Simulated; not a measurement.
Reactions of H₃InOS (`[OH][InH][SH]`).

Calculated with an electronic-structure code (gas phase, PBE0-D4/def2-TZVP geometries, no zero-point term in ΔE). CBS: MP2 limit from def2 TZ/QZ plus the TZ coupled-cluster correction, frozen cores. This one scheme is used for every species. Functionals use def2-TZVPP. B3LYP here is the variant with VWN-RPA as its local correlation; programs differ in this. Open shells (•) are unrestricted, without spin–orbit coupling. Elements past krypton have def2 core potentials. For In outer-core shells are correlated without core-valence functions, which leaves a few kJ/mol of doubt a bond. One conformer a species, not always the lowest.

```json
{"reaction": "`[OH][InH][SH]` + `CC(=O)OC(C)C` → `C[CH](C)[In]([OH])[SH]` + acetic acid", "PBE0-D4 (eV)": "-0.27", "B3LYP-D4 (eV)": "-0.25", "CCSD/CBS(def2) (eV)": "-0.33", "ωB97M-V (eV)": "-0.22", "CCSD(T)/CBS(def2) (eV)": "-0.35"}
{"reaction": "`[OH][InH][SH]` + `N[SiH3]` → `[OH][InH][NH][SiH3]` + H₂S", "PBE0-D4 (eV)": "0.75", "B3LYP-D4 (eV)": "0.70", "CCSD/CBS(def2) (eV)": "0.64", "ωB97M-V (eV)": "0.70", "CCSD(T)/CBS(def2) (eV)": "0.63"}
{"reaction": "`[OH][InH][SH]` + `[OH]`• → `[OH][In][SH]`• + H₂O", "PBE0-D4 (eV)": "-2.30", "B3LYP-D4 (eV)": "-2.34", "CCSD/CBS(def2) (eV)": "-2.24", "ωB97M-V (eV)": "-2.24", "CCSD(T)/CBS(def2) (eV)": "-2.31"}
{"reaction": "`[OH][InH][SH]` + H₂ → `[OH][InH2]` + H₂S", "PBE0-D4 (eV)": "0.76", "B3LYP-D4 (eV)": "0.75", "CCSD/CBS(def2) (eV)": "0.76", "ωB97M-V (eV)": "0.73", "CCSD(T)/CBS(def2) (eV)": "0.81"}
```

Largest T1 diagnostic: 0.020, for `[OH][In][SH]`•.

Wall-clock times of runs on species here (2 to 17 atoms): PBE0-D4/def2-TZVPP single point (12 runs), 0.05 to 13 s each on 2 to 4 threads, plus one NVIDIA H100 GPU for 2 of the runs; PBE0-D4/def2-TZVP relaxation (12 runs), 0.15 s to 2.2 min each on 2 to 4 threads, plus one NVIDIA H100 GPU for 2 of the runs. They ran on various AMD EPYC, Arm Neoverse and Intel Xeon processors (where recorded). Some hosts and some GPUs were shared with other jobs. The program was a development build.
